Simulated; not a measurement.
Ds I, configuration [Rn] 5f14 6d9 7s1 (a chosen configuration; the ground configuration is not known).

Method: scalar-relativistic Kohn-Sham, r2SCAN, spin-unpolarised, spherical densities, finite nucleus; meta-GGA in the generalised Kohn-Sham scheme; Fermi nuclear charge, rms radius 6.05 fm (estimated from 0.836 A^(1/3) + 0.57 fm); hard spherical wall at 20 bohr; computed with a radial shooting solver on a logarithmic mesh with Libxc functionals.

Energy parts (eV):
part                       energy
total                 -1215805.31
kinetic                1584236.54
electron-nucleus      -3218208.60
Hartree                 436093.94
exchange-correlation    -17927.19

Orbitals (lengths in bohr, moments of r in powers of bohr):
orbital	occ.	eigenvalue (eV)	<1/r>	<r^2>
1s	2	-183101.6	178.5	0.0001500
2s	2	-36979.84	42.19	0.002184
2p	6	-28144.67	30.61	0.002233
3s	2	-9873.715	15.11	0.01417
3p	6	-7504.781	11.97	0.01679
3d	10	-6005.223	10.80	0.01432
4s	2	-2793.952	6.605	0.06340
4p	6	-2025.417	5.433	0.07935
4d	10	-1451.995	4.863	0.08570
4f	14	-912.1990	4.502	0.07806
5s	2	-706.3499	3.100	0.2484
5p	6	-454.1433	2.559	0.3301
5d	10	-247.0711	2.184	0.4267
5f	14	-56.5108	1.731	0.6607
6s	2	-119.6974	1.392	1.069
6p	6	-53.9359	1.063	1.708
6d	9	-5.8393	0.6778	4.421
7s	1	-8.0852	0.4836	7.897

The highest occupied level is 6d at -5.839 eV. Summed over all electrons, <r^2> = 78.91 bohr^2, which gives a Langevin (diamagnetic) susceptibility term of -62.5 x 10^-6 cm^3/mol. The density falls to 0.001 e/bohr^3 at r = 4.41 bohr. The electron density at the nucleus is 3.361e+07 e/bohr^3 (large components only). The pressure on the wall is 5.03e-10 GPa.

The run behind this took 0.17 s (wall time) on one thread (processor not recorded).
